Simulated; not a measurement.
Starting geometry of a relaxation: SnF2 (intended: SMILES [F][Sn][F]), every atom displaced at random, sigma 0.40 A.

```xyz
3

Sn    -0.7116     0.1823     0.8849
F      0.8617     1.2859    -0.5655
F     -0.1501    -1.4681    -0.3194
```
Charge 0, spin multiplicity 1.

Method: PBE/def2-TZVP with def2 ECPs, restricted.

After 6 energy evaluations the energy has fallen by 31.3 kcal/mol and the intended bonds are there. Against the start: Newly counted as bonds: Sn1–F2 (2.41 → 1.96 Å). The end point (C2v): minimum.

Final geometry:
Bond lengths (Å): Sn1–F2 1.961, Sn1–F3 1.961; angles (°): F2–Sn1–F3 96.8.

Bonds are judged by distance (1.2 times the sum of covalent radii, 1.32 for bridging hydrogen, 1.5 where pieces are held stiffly; atoms across a flat four-ring of two O, N, S or halogen bridges, and doubly bridged s-block atoms, are not joined).
